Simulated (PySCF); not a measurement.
Screening by computed properties: pick the candidate that meets the target.

Species are written as SMILES; each is one conformer at its optimised geometry, gas phase (atoms past krypton carry core potentials, spin–orbit coupling is left out). Electronic properties by PySCF.

Dipoles, sizes and rotational constants follow the conformer. The torsions of the flexible species, by atom-mapped SMILES:
- `[CH3:1][O:2]/[CH:3]=[CH:4]/[CH:5]([CH3:6])[CH3:7]`: C1–O2–C3–C4 0°, C3–C4–C5–C6 -118°
- `[CH3:1][NH2+:2][BH2-:3][NH2:4]`: C1–N2–B3–N4 179°, H–N4–B3–N2 -117°, H–N4–B3–N2 117°
- `[CH3:1]/[CH:2]=[C:3](\[CH3:4])[CH2:5][O:6][CH3:7]`: C2–C3–C5–O6 -127°, C3–C5–O6–C7 69°

(1) Wanted: static isotropic polarisability below 60 au (wB97X-D/def2-SVPD) and HOMO–LUMO gap above 11 eV (wB97X-D/def2-SVPD), at PBE0-D3(BJ)/def2-SVP geometries. Which candidate meets both?
A. `OB(Cl)Cl`
B. `CO/C=C/C(C)C`
C. `C[Si](C)([Sn]([Cl])([Cl])[Cl])C`
D. `C[NH2+][BH2-]N`
E. `C1CCCOCC1`

(2) Wanted: vertical ionisation energy below 8.8 eV (ΔSCF wB97X-D/def2-SVPD) and smallest rotational constant below 3 GHz (PBE0-D3(BJ)/def2-SVP), at PBE0-D3(BJ)/def2-SVP geometries. Which candidate meets both?
A. `C1CCCOCC1`
B. `CO/C=C/C(C)C`
C. `C/C(=C\C)COC`
D. `N[BH2-][NH2+]C`

Results:

(1) A. Computed values:
| species | static isotropic polarisability | HOMO–LUMO gap |
| --- | --- | --- |
| OB(Cl)Cl | 45.0 au | 12.28 eV |
| C[NH2+][BH2-]N | 51.6 au | 10.05 eV |
| C1CCCOCC1 | 74.1 au | 11.46 eV |
| CO/C=C/C(C)C | 81.0 au | 10.57 eV |
| C[Si](C)([Sn]([Cl])([Cl])[Cl])C | 147.5 au | 9.51 eV |

(2) B. Computed values:
```csv
species,vertical ionisation energy,smallest rotational constant
CO/C=C/C(C)C,8.41 eV,1.134 GHz
N[BH2-][NH2+]C,8.61 eV,3.351 GHz
C/C(=C\C)COC,8.93 eV,1.358 GHz
C1CCCOCC1,9.34 eV,1.827 GHz
```

Wall time of the runs: PBE0-D3(BJ)/def2-SVP geometry optimisation (4 runs, 13 to 19 atoms), 26 s to 1.7 min each; TDDFT wB97X-D/def2-SVPD (6 runs, 5 to 19 atoms), 5.5 s to 2.8 min each. They ran on one thread of Arm Neoverse V2 (where recorded). This isn't a like-for-like benchmark. Some hosts were shared with other jobs, which can slow a run.
